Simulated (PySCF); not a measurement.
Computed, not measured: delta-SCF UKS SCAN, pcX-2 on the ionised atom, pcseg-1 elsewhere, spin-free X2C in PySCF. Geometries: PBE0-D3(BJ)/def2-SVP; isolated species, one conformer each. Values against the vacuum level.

Question: Order these sites by rising C 1s binding energy.
A. C6 in `[CH2:1]=[CH:2][CH2:3][BH:4][C:5](=[CH2:6])[CH3:7]`
B. C5 in `[BH2:1][C@@H:2]1[CH2:3][C@H:4]1[CH:5]1[CH2:6][CH2:7]1`
C. C4 in `[CH3:1][CH2:2][B:3]([CH3:4])[OH:5]`
D. C3 in `[BH2:1][O:2][CH2:3][CH2:4][CH3:5]`

Answer: A (289.87 eV), C (290.18 eV), B (290.74 eV), D (292.34 eV).

From the lowest up, the atoms are bonded to: C (double bond) and 2 H (289.87); 3 H and B (290.18); 3 C and H (290.74); O, C and 2 H (292.34).

Question: Order these sites by rising B 1s binding energy.
A. Boron in `O[B](O)[GeH2][Cl]`
B. Boron in `CCB(C)O`
C. Boron in `BOCCC`
D. Boron in `C=CCBC(=C)C`

Answer: D (194.83 eV), B (196.21 eV), C (196.51 eV), A (197.82 eV).

From the lowest up, the atoms are bonded to: 2 C and H (194.83); O and 2 C (196.21); O and 2 H (196.51); 2 O and Ge (197.82).

Question: Rank by computed O 1s binding energy, lowest first.
A. Oxygen in `CCN1C[C@@H](OC)C=N1`
B. Oxygen in `O[B](O)[GeH2][Cl]`
C. Oxygen in `BOCCC`

Answer: A (538.29 eV), C (538.88 eV), B (539.82 eV).

From the lowest up, the atoms are bonded to: 2 C (538.29); C and B (538.88); H and B (539.82).

1 of these hole states is spin-contaminated (⟨S²⟩ 0.87, against 0.75; counted from 0.85) and less certain.

Run times: 6 timed runs behind this (inputs of 9 to 21 atoms) took 19 s to 5.7 min of wall time each (median 69 s), on one thread of various Arm Neoverse processors. The hosts were shared, so the times are rough.
